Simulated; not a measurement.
Values are calculated unless marked as measured or tabulated.
Hs IV, configuration [Rn] 5f14 6d4 7s1.

Level of theory: scalar-relativistic Kohn-Sham, PBE, spin-unpolarised, spherical densities, point nucleus (a radial shooting solver on a logarithmic mesh with Libxc functionals).

Energy parts (hartree):
| part | energy |
|---|---|
| total | -42622.8452 |
| kinetic | 55471.6735 |
| electron-nucleus | -112675.2677 |
| Hartree | 15217.4420 |
| exchange-correlation | -636.6929 |

Orbitals (lengths in bohr, moments of r in powers of bohr; r(max) is where P^2 peaks):
orbital,occ.,eigenvalue (hartree),r(max)
1s,2,-6438.259,0.005744
2s,2,-1288.510,0.03662
2p,6,-986.8907,0.03347
3s,2,-342.2825,0.1055
3p,6,-261.5094,0.1133
3d,10,-209.8320,0.09361
4s,2,-96.37261,0.2340
4p,6,-70.26009,0.2598
4d,10,-50.57351,0.2624
4f,14,-31.73468,0.2220
5s,2,-24.77970,0.4692
5p,6,-16.21846,0.5348
5d,10,-9.19367,0.5904
6s,2,-5.05184,0.9491
6p,6,-2.88413,1.157
5f,14,-2.75068,0.6695
6d,4,-1.24968,1.531
7s,1,-1.23330,2.158
7p,0,-0.80677,2.830

The highest occupied level is 7s at -33.560 eV. The density falls to 0.001 e/bohr^3 at r = 3.77 bohr.

Cost: the run behind this took 5.6 s (wall time) on one thread (processor not recorded).
